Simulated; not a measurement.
`C[B](F)[SbH][Cl]` + `C[SeH]` → `C[Se]B(C)F` + `[Cl][SbH2]`  (cleavage of the B–Sb bond)

Isolated molecules relaxed with PBE0-D4/def2-TZVP; ΔE leaves out vibrations. CCSD(T)/CBS adds triple-zeta CCSD(T) − MP2 to the extrapolated MP2 energy (def2 sets, frozen cores). DFT in def2-TZVPP. Elements past krypton have def2 core potentials. For Sb, Se outer-core shells are correlated without core-valence functions, which leaves a few kJ/mol of doubt a bond. Scalar relativity is left out up to krypton. One conformer a species, not always the lowest.

```json
{"species": "`C[B](F)[SbH][Cl]`", "PBE-D4 energy (Eh)": "-865.45669"}
{"species": "`C[SeH]`", "PBE-D4 energy (Eh)": "-2441.65623"}
{"species": "`C[Se]B(C)F`", "PBE-D4 energy (Eh)": "-2605.64255"}
{"species": "`[Cl][SbH2]`", "PBE-D4 energy (Eh)": "-701.49502"}
```

Work out ΔE.

ΔE = (-2605.64255) + (-701.49502) − (-865.45669) − (-2441.65623) = -0.02465 Eh = -64.7 kJ/mol. CCSD(T)/CBS gives -64.1 kJ/mol.

What do rigid-rotor, harmonic-oscillator terms from PBE0-D4/def2-TZVP frequencies (298.15 K, 1 bar) make of the CCSD(T)/CBS value? (Best estimate.)

Computed: ΔZPE = +1.1 kJ/mol, ΔH = -64.4 kJ/mol, ΔS = -8 J/(mol·K), ΔG = -62.0 kJ/mol. Modes under 50 cm⁻¹ make the entropy rough.

Largest T1 diagnostic among the species: 0.013.

From BLYP to BHLYP (50 % exact exchange), in def2-TZVPP and without D4, ΔE moves by −3.0 kJ/mol. Leaving LDA and LC-ωPBE aside and taking each functional with its dispersion term where it has one, the values, not all of them listed here, spread over 12.2 kJ/mol, from B97M-V to BLYP-D4. LDA lies −3.7 kJ/mol from PBE without D4. At CCSD(T), def2-SVP lies −4.9 kJ/mol from the extrapolated value and def2-TZVPP −3.3 kJ/mol.

Wall-clock times of runs on species here (4 to 11 atoms): BLYP-D4/def2-TZVPP single point (4 runs), 0.85 to 3.9 s each on 2 to 4 threads; PBE0-D4/def2-TZVPP single point (4 runs), 1.1 to 6 s each on 2 to 4 threads; LC-wPBE/def2-TZVPP single point, 2.1 s on 4 threads; B97M-V/def2-TZVPP single point (4 runs), 2.8 to 18 s each on 2 to 4 threads; PBE0-D4/def2-TZVP relaxation (4 runs), 7 s to 3.2 min each on 2 to 4 threads; PBE0-D4/def2-TZVP vibrational analysis (4 runs), 16 s to 5.4 min each on 2 to 4 threads. The processor wasn't recorded. The program was a development build.
